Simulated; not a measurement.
Reactions of `[AlH2][N]1C[SiH2]1`.

Program: an electronic-structure code. Geometries: PBE0-D4/def2-TZVP. ΔE: electronic, gas phase. CBS: MP2 limit from def2 TZ/QZ plus the TZ coupled-cluster correction, frozen cores. This one scheme is used for every species. def2 core potentials past Kr. For Ga, In outer-core shells are correlated without core-valence functions, which leaves a few kJ/mol of doubt a bond. Scalar relativity is left out up to krypton. One conformer a species, not always the lowest.

**Question.** Order these by ΔE at CCSD(T)/CBS, lowest first. (An estimate is asked.)
A. `[AlH2][N]1C[SiH2]1` + `[CH3][InH2]` → `[AlH2][CH2][InH2]` + `C1N[SiH2]1`
B. `[AlH2][N]1C[SiH2]1` + `N=C(N)O` → `N=C(O)[NH][AlH2]` + `C1N[SiH2]1`
C. `[AlH2][N]1C[SiH2]1` + `[OH][GaH2]` → `[AlH2][O][GaH2]` + `C1N[SiH2]1`
D. `[AlH2][N]1C[SiH2]1` + `C=C=N` → `C=C=[N][AlH2]` + `C1N[SiH2]1`

**Answer.** C (-36.0 kJ/mol), D (-4.3 kJ/mol), B (+6.0 kJ/mol), A (+91.4 kJ/mol).

Largest T1 diagnostic: 0.015, for `[OH][GaH2]`.

Wall-clock times of runs on species here: PBE0-D4/def2-TZVP vibrational analysis (9 runs), 15 s to 2 min each. They ran on 2 to 4 threads of various AMD EPYC, Arm Neoverse and Intel Xeon processors (where recorded). Some shared hosts; development build.
